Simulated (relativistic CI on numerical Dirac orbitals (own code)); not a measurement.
Radial Dirac CI calculation of Cm⁷⁵⁺.

Command:

```sh
python run_levels.py task.json out
```

Input:

```
atom Cm  Z=96  charge=75  electrons=21
nucleus A=247  rms_radius_fm=5.8153
hamiltonian dirac-coulomb  breit=on  qed=on  c_scale=1
orbitals kli  potential=per-configuration
slater_scale 0.6
correlation none
mixing on
grid step=0.0125 r_max=2
scf mixing=0.4 start=green max_iterations=150 tolerance=2e-08 node_fill=0.05
configurations
  [Ar] 3d3
  [Ne] 3s2 3p5 3d4
  [Ne] 3s 3p6 3d4
end
```

Output:

```
SCF 1: [Ar] 3d3
 iter      energy (Ha)   residual   last orbital (Ha)
    1    -24634.543169   6.86e+00   -462.58776
    2    -24701.778460   4.04e+00   -414.59422
    3    -24736.614573   1.06e-01   -351.87621
    4    -24736.648418   3.49e-02   -352.46963
    5    -24736.652761   2.07e-04   -351.99266
    6    -24736.652770   5.73e-05   -351.99165
    7    -24736.652774   1.40e-06   -351.99121
    8    -24736.652774   5.95e-08   -351.99119
    9    -24736.652774   1.18e-08   -351.99119
SCF 2: [Ne] 3s2 3p5 3d4
 iter      energy (Ha)   residual   last orbital (Ha)
    1    -24596.309470   6.88e+00   -462.58776
    2    -24664.601674   4.05e+00   -414.31224
    3    -24699.942195   1.09e-01   -351.31149
    4    -24699.979140   3.99e-02   -351.94971
    5    -24699.984684   1.18e-04   -351.42836
    6    -24699.984680   1.10e-05   -351.43041
    7    -24699.984681   1.28e-06   -351.43054
    8    -24699.984681   3.96e-08   -351.43051
    9    -24699.984681   7.36e-09   -351.43051
SCF 3: [Ne] 3s 3p6 3d4
 iter      energy (Ha)   residual   last orbital (Ha)
    1    -24551.765756   6.89e+00   -462.58776
    2    -24620.995360   4.05e+00   -414.32114
    3    -24656.739473   1.11e-01   -351.39198
    4    -24656.781456   3.95e-02   -352.05190
    5    -24656.786439   1.97e-04   -351.52812
    6    -24656.786446   4.73e-05   -351.52695
    7    -24656.786447   9.35e-07   -351.52665
    8    -24656.786447   1.91e-07   -351.52664
    9    -24656.786448   5.49e-09   -351.52663
orbital energies (Ha): 2s -1123.7678  2p1/2 -1096.1471  2p3/2 -920.1108  3s -433.7795  3p1/2 -422.5688  3p3/2 -376.8306  3d3/2 -361.5745  3d5/2 -351.9912
configuration averages (Ha): Dirac-Coulomb, Breit, QED
  3s2 3p6 3d3                 -24736.652774   37.953814   30.850150
  3s2 3p5 3d4                 -24699.984681   37.575975   30.758658
  3s 3p6 3d4                  -24656.786448   37.668453   30.351242
levels: no., configuration, term, J, E (cm-1), weight
   1 3s2 3p6 3d3            2D   3/2              0.0  0.44
   2 3s2 3p6 3d3            4F   5/2        1959637.4  0.76
   3 3s2 3p6 3d3            4P   3/2        2002105.7  0.37
   4 3s2 3p6 3d3            2H   9/2        2003250.4  0.51
   5 3s2 3p6 3d3            2G   7/2        2019678.8  0.51
   6 3s2 3p6 3d3            4P   1/2        2038268.1  0.54
   7 3s2 3p6 3d3            2D   5/2        2218323.1  0.55
   8 3s2 3p5 3d4            2P*  3/2        3408561.0  0.21
   9 3s2 3p6 3d3            4F   7/2        3973888.6  0.75
  10 3s2 3p6 3d3            4F   9/2        3998875.7  0.46
  11 3s2 3p6 3d3            2H   11/2       4049401.6  1.00
  12 3s2 3p6 3d3            4P   3/2        4056403.2  0.39
  13 3s2 3p6 3d3            4P   5/2        4073529.9  0.46
  14 3s2 3p6 3d3            2P   1/2        4074608.4  0.54
lowest total energy -24684.550708 Ha
end: converged
```

Against the reference input this run has: Slater scale 0.6. The reference run ends at -24684.651724 Ha with Breit and QED terms.
